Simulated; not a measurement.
`[NH2][Sn]([NH2])([NH2])[Cl]`. Charge 0, multiplicity 1. Sn: def2 effective core potential.

| atom | x (Å) | y (Å) | z (Å) |
| --- | --- | --- | --- |
| N1 | -1.400 | 0.883 | 1.003 |
| Sn2 | -0.056 | -0.241 | 0.028 |
| N3 | -0.082 | 0.241 | -1.919 |
| N4 | 1.771 | 0.123 | 0.772 |
| Cl5 | -0.583 | -2.521 | 0.291 |
| H6 | -1.026 | 1.261 | 1.865 |
| H7 | -2.259 | 0.393 | 1.219 |
| H8 | -0.910 | 0.770 | -2.168 |
| H9 | -0.020 | -0.558 | -2.536 |
| H10 | 2.461 | 0.246 | 0.041 |
| H11 | 2.103 | -0.595 | 1.403 |

(1) List the harmonic frequencies (cm⁻¹, unscaled) at PBE0-D4/def2-TZVP. (Estimate.)

(2) Is this a minimum?

(3) Give the ideal-gas thermochemistry at 298.15 K and 1 bar (rigid rotor, harmonic oscillator; point group C3, symmetry number 3).

(4) Rotational constants (cm⁻¹)?

Answers

(1) The program gave: 84, 85, 159, 159, 166, 171, 171, 242, 351, 556, 558, 558, 651, 657, 657, 848, 866, 866, 1565, 1565, 1565, 3545, 3545, 3545, 3643, 3643, 3643.

(2) Yes, all 27 modes are real.

(3) Zero-point energy 203.7 kJ/mol; H(298) − E = 231.1 kJ/mol; entropy 393.1 J/(mol·K), of which translation 175.1, rotation 108.5, vibration 109.5; G(298) − E = 113.9 kJ/mol. Modes under 100 cm⁻¹ are hindered rotations or soft bends, so the harmonic entropy is rough.

(4) 0.09038, 0.05637, 0.05637.

Wall times of runs on this molecule (11 atoms): PBE0-D4/def2-TZVP relaxation, 2 min; PBE0-D4/def2-TZVP vibrational analysis, 2.1 min. They ran on 8 threads of Arm Neoverse V1. The hosts were shared, and the program was a development build.
